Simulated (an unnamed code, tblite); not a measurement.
Series Cp2ZrX2: gap (eV) at several levels, gas phase, relaxed structures; the unnamed code, xTB through tblite. Core potentials for Zr in the def2 sets, no spin–orbit coupling. Singlets are spin-restricted. Names give formal oxidation states. The structures are stationary points that may keep the symmetry of their start.

| species | state | geometry | GFN1-xTB | GFN2-xTB | PBE-D4/def2-SVP | PBE-D4/def2-TZVP | PBE0-D4/def2-SVP | PBE0-D4/def2-TZVP |
| --- | --- | --- | --- | --- | --- | --- | --- | --- |
| ZrCp2Cl2 (C10H10Cl2Zr) | singlet | PBE-D4/def2-SVP | 1.96 | 2.24 | 3.31 | 3.25 | 5.17 | 5.10 |
| ZrCp2(OH)2 (C10H12O2Zr) | singlet | r2SCAN-D4/def2-SVP | 2.59 | 2.92 | 4.38 | 4.31 | 6.33 | 6.23 |
| ZrCp2(CN)2 (C12H10N2Zr) | singlet | PBE-D4/def2-SVP | 1.88 | 1.83 | 3.10 | 3.04 | 4.94 | 4.87 |
| ZrCp2(SeMe)2 (C12H16Se2Zr) | singlet | PBE-D4/def2-SVP | 1.30 | 1.66 | 2.29 | 2.31 | 3.96 | 3.98 |

Task: Estimate the rows for ZrCp2(CCH)2 (C14H12Zr) (singlet, PBE-D4/def2-SVP geometry).

Result: 
```
               species    state         geometry  GFN1-xTB  GFN2-xTB  PBE-D4/def2-SVP  PBE-D4/def2-TZVP  PBE0-D4/def2-SVP  PBE0-D4/def2-TZVP
ZrCp2(CCH)2 (C14H12Zr)  singlet  PBE-D4/def2-SVP      2.17      2.29             2.94              2.90              4.76               4.71
```

Over the 5 species that have every level, the mean is 1.98 at GFN1-xTB, 2.19 at GFN2-xTB, 3.20 at PBE-D4/def2-SVP, 3.16 at PBE-D4/def2-TZVP, 5.03 at PBE0-D4/def2-SVP, 4.98 at PBE0-D4/def2-TZVP. Orbital gaps grow with the share of exact exchange and aren't one observable across functionals.

95 runs behind this (inputs of 23 to 31 atoms), on 1 to 4 threads of various AMD EPYC and Arm Neoverse processors, plus one NVIDIA H100 GPU for 22 of the runs. The unnamed code was a development build.
